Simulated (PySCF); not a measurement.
## C₆ coefficients of unlike pairs at PBE0

Calculated with PySCF 2.14 from the dipole response of each species, C₆(A,B) = (3/π) ∫ α_A(iu) α_B(iu) du, in atomic units, from isotropic polarisabilities. For ions this is the dispersion term alone; charge-induced terms of lower order in 1/R come first.

```
species      configuration                                      basis      relativity  α (bohr³)  C₆ (like pair)
     Rn          [Rn] (1S)  aug-cc-pwCVDZ-PP with ECP60MDF (6s5p4d1f)  core potential      32.66           403.2
   Mo²⁺      [Kr] 4d4 (5D)  aug-cc-pVTZ-PP with ECP28MDF (6s6p5d3f2g)  core potential      10.05           53.43
   Ne³⁺  [He] 2s2 2p3 (4S)                 aug-cc-pV5Z (7s6p5d4f3g2h)            none     0.6923          0.6081
```

(1) Estimate C₆ for Mo²⁺ with Rn.

No spin-orbit coupling is included.

The other pairs:

| pair | C₆ |
| --- | --- |
| Ne³⁺, Mo²⁺ | 5.306 |
| Ne³⁺, Rn | 13.39 |

Answers

(1) The integral gives 144.0. The combination rule 2 C_A C_B / (C_A α_B/α_A + C_B α_A/α_B) gives 144.7 and the geometric mean 146.8.

Run times: 3 timed runs behind this needed 4 to 25 s of wall time each, on one thread of Arm Neoverse V1. The hosts were shared, so the times are rough. Work shared with other runs, such as the integrals, isn't counted.
